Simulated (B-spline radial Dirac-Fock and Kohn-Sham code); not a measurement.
# Magnetic form factor of the 5d shell of Mt³⁵⁺

System: Mt³⁵⁺ in the configuration 1s2 2s2 2p6 3s2 3p6 3d10 4s2 4p6 4d10 4f14 5s2 5p6 5d6 (predicted ground configuration).

Model: relativistic Hartree-Fock (Dirac-Fock) wave functions, averaged over the configuration. Program: a B-spline atomic structure program. ⟨j_K⟩ is the integral of the 5d radial density with the spherical Bessel function j_K(4πsr), s = sin θ/λ.

```
s (Å⁻¹)     ⟨j0⟩    ⟨j2⟩    ⟨j4⟩
      0   1.0000  0.0000  0.0000
   0.04   0.9959  0.0016  0.0000
   0.05   0.9936  0.0025  0.0000
   0.06   0.9908  0.0037  0.0000
   0.07   0.9876  0.0050  0.0000
    0.1   0.9747  0.0101  0.0000
   0.12   0.9638  0.0144  0.0001
   0.16   0.9364  0.0251  0.0002
    0.2   0.9021  0.0384  0.0005
   0.26   0.8393  0.0623  0.0014
   0.33   0.7520  0.0942  0.0036
   0.42   0.6253  0.1377  0.0086
   0.53   0.4629  0.1870  0.0193
   0.68   0.2591  0.2327  0.0422
   0.87   0.0736  0.2399  0.0799
   1.11  -0.0229  0.1790  0.1221
   1.42  -0.0014  0.0660  0.1331
```

Radial moments of the shell: ⟨r²⟩ = 0.3463, ⟨r⁴⟩ = 0.1661, ⟨r⁶⟩ = 0.1005 in powers of bohr.

Values without a named source are computed, but for edge energies of neutral atoms, which are taken from tables.
